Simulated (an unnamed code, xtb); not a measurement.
## Relaxing a trial structure of CBClF+

The starting geometry of this gas-phase singlet has its atoms placed at random.

```xyz
4

C     0.0696    0.5419   -0.0057
B     0.3186   -0.8443   -0.3662
Cl    0.5920    0.2055    1.5095
F    -0.6727    0.7511    1.2931
```

Question: Guess where an optimisation with r2SCAN-D4/def2-SVP ends from this start.

Answer: It ends as a structure given below by its coordinates. Distances that change by over a tenth: C1–B2 (1.45 → 1.73 Å), C1–F4 (1.51 → 1.27 Å), B2–Cl3 (2.17 → 2.88 Å). Contacts that open: Cl3–F4 (1.39 → 2.51 Å).

The energy falls by 11.33 eV over 17 steps:

| step | E − E(last) (eV) |
| --- | --- |
| 1 | 11.334 |
| 3 | 6.827 |
| 5 | 4.782 |
| 6 | 2.636 |
| 8 | 0.591 |
| 10 | 0.046 |
| 12 | 0.003 |
| 13 | 0.000 |
| 15 | 0.000 |
| 17 | 0.000 |

Final geometry (Å):

```yaml
atoms:
  - { symbol: C, position_ang: [0.0427, 0.3601, 0.5447] }
  - { symbol: B, position_ang: [0.0019, -0.8811, -0.6658] }
  - { symbol: Cl, position_ang: [1.3135, 0.3220, 1.5965] }
  - { symbol: F, position_ang: [-1.0506, 0.8531, 0.9554] }
```

From the same start GFN2-xTB ends elsewhere, differing in C1–F4 (2.62 against 1.27 Å here), Cl3–F4 (1.72 against 2.51 Å here).

From so rough a start the end depends on the optimiser's path, so another program may land elsewhere. No frequencies were run, so the end isn't proven a minimum. Run with the unnamed code, 12 s on 2 threads of Intel(R) Xeon(R) 6975P-C (Granite Rapids), on a shared host.
